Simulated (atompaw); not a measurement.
## Before and after: PAW (atompaw) potential for californium (Cf)

```
Element                 : californium
Generator               : atompaw 4.2.0.5
Type                    : PAW
Functional              : LDA (PW92)
Relativity              : scalar-relativistic
Frozen core             : [Xe] 4f14 5d10
Valence charge          : 20
Reference configuration : 5f10 6s2 6p6 6d0 7s2 7p0
Partial waves           : 6s (bound); 7s (bound); 6p (bound); 7p (bound, empty); 6d (bound, empty); 6d channel at 2.75 Ry; 5f (bound); 5f channel at 0.1 Ry
Local potential         : ultrasoft scheme with l = 4 at -0.5 Ry, radius 2.10 bohr
Core correction         : smooth core density matched at 1.45 bohr
Augmentation charge     : sinc compensation charge, radius 1.95 bohr; PAW radius 2.60 bohr; waves and projectors: bloechl
```

Change: local potential bessel scheme, radius 2.10 bohr.

Cutoffs: the cutoffs (Ry, on a coarse ladder) from which the occupation-weighted sum of valence levels, in a spherical-Bessel basis at the reference potential, stays within 10 and 1 mRy of its value at 400 Ry; they do not see the model core or the augmentation charge, which bear on the density cutoff.

Q: What does the change do?

A: The potential gets softer (45 Ry and 55 Ry → 40 Ry and 50 Ry); the range in which the s phases agree widens (upper end 3.1 → at the end of the scan); the range in which the p phases agree widens (upper end 2.1 → at the end of the scan); neither file shows a bound ghost.

```tsv
quantity	base	changed
cutoff, loose	45 Ry	40 Ry
cutoff, tight	55 Ry	50 Ry
loose cutoff by channel (10 mRy a level)	s 18 Ry, p 18 Ry, f 35 Ry	s 15 Ry, p 15 Ry, f 30 Ry
bound ghosts	none	none
s: phases at 2.62 bohr within 0.05 rad from the reference energy up to (Ry; the scan ends near 5)	3.1	to the end of the scan
p: phases at 2.62 bohr within 0.05 rad from the reference energy up to (Ry; the scan ends near 5)	2.1	to the end of the scan
d: phases at 2.62 bohr within 0.05 rad from the reference energy up to (Ry; the scan ends near 5)	4.9	to the end of the scan
f: phases at 2.62 bohr within 0.05 rad from the reference energy up to (Ry; the scan ends near 5)	2.2	2.1
lowest overlap eigenvalue by channel	s 0.36, p 0.56, d 0.72, f 1.00	s 0.38, p 0.54, d 0.75, f 1.00
```

 The cutoffs see the waves, projectors and local potential, not the compensation charge or the core.

Two timed runs behind this took 22 s of wall time each, on one thread (processor not recorded).
